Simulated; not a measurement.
Single points on trans-MnBr2(acac)2 (C₁₀H₁₄Br₂MnO₄).

```yaml
crystal:
  periodic: [false, false, false]
  atoms:
    - {symbol: Mn, position_ang: [-0.000428, 0.001317, -0.002869]}
    - {symbol: Br, position_ang: [0.003665, 0.000466, 2.404942]}
    - {symbol: Br, position_ang: [-0.003876, 0.005443, -2.413881]}
    - {symbol: O, position_ang: [1.910117, -0.064661, -0.003704]}
    - {symbol: C, position_ang: [2.730803, 0.921346, -0.001450]}
    - {symbol: C, position_ang: [4.183246, 0.523213, -0.003101]}
    - {symbol: C, position_ang: [2.351160, 2.278582, 0.002463]}
    - {symbol: C, position_ang: [1.006777, 2.701833, 0.002796]}
    - {symbol: C, position_ang: [0.656183, 4.166435, 0.002598]}
    - {symbol: O, position_ang: [-0.005189, 1.913412, 0.001320]}
    - {symbol: H, position_ang: [4.859200, 1.396776, -0.014071]}
    - {symbol: H, position_ang: [4.391473, -0.096176, 0.893065]}
    - {symbol: H, position_ang: [4.383733, -0.114553, -0.887819]}
    - {symbol: H, position_ang: [3.139283, 3.041665, 0.005083]}
    - {symbol: H, position_ang: [1.551386, 4.813525, 0.009994]}
    - {symbol: H, position_ang: [0.027690, 4.390517, 0.888360]}
    - {symbol: H, position_ang: [0.041652, 4.391943, -0.892629]}
    - {symbol: O, position_ang: [-1.911893, 0.064091, 0.001314]}
    - {symbol: C, position_ang: [-2.732279, -0.922522, 0.002433]}
    - {symbol: C, position_ang: [-4.185112, -0.526040, 0.006648]}
    - {symbol: C, position_ang: [-2.351374, -2.279424, 0.000763]}
    - {symbol: C, position_ang: [-1.006672, -2.701041, -0.002410]}
    - {symbol: C, position_ang: [-0.653647, -4.165093, -0.005030]}
    - {symbol: O, position_ang: [0.004192, -1.910713, -0.003858]}
    - {symbol: H, position_ang: [-4.860072, -1.400410, -0.003996]}
    - {symbol: H, position_ang: [-4.390663, 0.090950, 0.905067]}
    - {symbol: H, position_ang: [-4.389594, 0.113519, -0.875877]}
    - {symbol: H, position_ang: [-3.138714, -3.043340, 0.001907]}
    - {symbol: H, position_ang: [-1.547734, -4.813758, -0.000487]}
    - {symbol: H, position_ang: [-0.026578, -4.389423, 0.881730]}
    - {symbol: H, position_ang: [-0.036745, -4.387899, -0.899301]}
basis:
  gaussian: {orbitals: def2-SVP, initial_orbitals: start.molden}
magnetization: {spin_polarized: true, initial_magnetization: 3}
correlation: {method: mp2}
scf: {omitted_lower_state_checks: [starts]}
output: {orbitals: {seedname: orbitals}}
```

The file start.molden holds the orbitals of an earlier run on this structure, at another level or in another basis.

```sh
$ dft run in.yaml --threads 2 --pin off --events-out ev --progress --plain --max-ram 32768MiB --backend cuda --devices 0, --max-vram 18GiB
```

Output, abridged:

```
Functional definition: HF
3669 factors; integrals over basis functions are off by at most 1.4e-3 eV
mean field evaluation 1: about -189921.7831 eV, gradient 3.1e1 eV
mean field evaluation 2: about -189926.0696 eV, gradient 4.1e0 eV
mean field evaluation 4: about -189926.6430 eV, gradient 4.9e-1 eV
mean field evaluation 8: about -189927.3331 eV, gradient 9.5e-2 eV
mean field evaluation 16: about -189927.4473 eV, gradient 7.7e-1 eV
mean field -189927.47128710 eV, -6979.7058323369 hartree, gradient 2.0e-6 eV, S^2 4.773789; 0 other end points of the search recorded, 0 dependent functions left out
37 core orbitals not correlated: weight in the atoms' cores, before any rotation towards them, 1.000 or more for the frozen orbitals, at most 0.000 for the correlated occupied ones
reference -189927.47128710 eV, -6979.7058323369 hartree; 65, 62 occupied and 259, 262 virtual orbitals, 3669 factors
second order -76.22247504 eV of doubles, -0.00000000 eV of singles
Total energy: -190003.69376214 eV, -6982.5069566292 hartree
Checks for a lower state left out: starts
```

It took 19 s on 2 threads of AMD EPYC 7R13 on a shared host and a share (18 GiB) of an NVIDIA H100 80GB HBM3.

As the first input, with `hamiltonian: {xc: {text: "exchange = 0.95*pbe_x + 0.05*exact_x\ncorrelation = pbe_c"}}` and without the key `correlation` (abridged; 18 s):

```
Functional definition: unnamed
mean field -190121.90937760 eV, -6986.8513003681 hartree, gradient 1.5e-5 eV, S^2 3.826929
Total energy: -190121.90945203 eV, -6986.8513031033 hartree
Checks for a lower state left out: starts
```

Geometry: PBE-D4/def2-SVP.

Correlated methods freeze 37 core orbitals; core or outer-core shells of Mn, Br are correlated, in sets that lack core-valence functions. At MP2/def2-SVP the charge 0 quartet is spin-contaminated (final ⟨S²⟩ up to 4.77, 3.75 for a pure state).
